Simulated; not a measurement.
Isolated molecules relaxed with PBE0-D4/def2-TZVP; ΔE leaves out vibrations. CCSD(T)/CBS adds triple-zeta CCSD(T) − MP2 to the extrapolated MP2 energy (def2 sets, frozen cores). Functionals use def2-TZVPP. One conformer a species, not always the lowest.

Reaction (formal exchange of groups at a B–C bond): `BCB(C)C` + `C=[CH][AlH][CH3]` → `B[C](=C)[AlH][CH3]` + `CB(C)C`

(1) Is it downhill or uphill in electronic energy at CCSD(T)/CBS, and by how much? (An estimate is asked.)

(2) What do these levels give: ωB97X-V, B2PLYP, PBE, SCS-MP2/def2-TZVPP, HF/def2-QZVPP, MP2/def2-QZVPP? (An estimate is asked.)

Largest T1 diagnostic among the species: 0.011.

Answers

(1) Computed: Nearly level: ΔE = -1.1 kJ/mol.

(2) The calculation gave: ωB97X-V -0.5, B2PLYP -3.8, PBE -0.6, SCS-MP2/def2-TZVPP -3.0, HF/def2-QZVPP -8.8, MP2/def2-QZVPP -2.1 kJ/mol.

In def2-TZVPP, CCSD(T) changes the Hartree–Fock value by +7.9 kJ/mol (the triples alone add +0.0 kJ/mol) and MP2 changes it by +6.8 kJ/mol.

Wall times of runs on species here: PBE0-D4/def2-TZVP vibrational analysis (2 runs), 69 s to 2.9 min each. They ran on 2 to 4 threads of Intel Xeon 6975P-C (where recorded). Some shared hosts; development build.
